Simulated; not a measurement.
Results of a calculation; reference values are marked as such.
Os III, configuration [Kr] 4d10 4f14 5p6 5d6 6d2 (not the ground configuration). Level of theory: Dirac Kohn-Sham, LDA (Slater exchange, Perdew-Zunger correlation), spin-unpolarised, spherical densities, point nucleus; open shells fill j = l - 1/2 first (a radial shooting solver on a logarithmic mesh with Libxc functionals).

Normalised radial functions P(r) = r R(r) (large component), r in bohr:

r          4f7/2
0.00232   0.0000
0.002723  0.0000
0.003195  0.0000
0.00375   0.0000
0.004365  0.0000
0.005123  0.0000
0.006011  0.0000
0.006998  0.0000
0.008213  0.0000
0.009638  0.0001
0.01122   0.0001
0.01317   0.0003
0.01545   0.0005
0.01799   0.0008
0.02111   0.0014
0.02477   0.0026
0.02884   0.0044
0.03384   0.0075
0.03971   0.0129
0.04623   0.0211
0.05425   0.0350
0.06367   0.0568
0.07412   0.0882
0.08698   0.1368
0.1021    0.2063
0.1198    0.3018
0.1394    0.4195
0.1636    0.5721
0.192     0.7486
0.2236    0.9271
0.2623    1.1073
0.3079    1.2554
0.3584    1.3442
0.4206    1.3670
0.4936    1.3132
0.5746    1.1987
0.6743    1.0287
0.7913    0.8305
0.9212    0.6379
1.081     0.4509
1.269     0.2948
1.477     0.1817
1.733     0.0992
2.034     0.0484
2.368     0.0217
2.779     0.0080
3.261     0.0025
3.826     0.0006
4.455     0.0001
5.227     0.0000
6.134     0.0000
7.141     0.0000
8.381     0.0000
9.835     0.0000
11.45     0.0000
13.44     0.0000

4f7/2: eigenvalue -90.705 eV, 0 radial nodes, <r> = 0.554 bohr, 90 % of the charge inside 0.901 bohr.

Timing: the run behind this took 0.28 s of wall time on one thread of Intel Xeon Platinum 8259CL. The host was shared with other jobs.
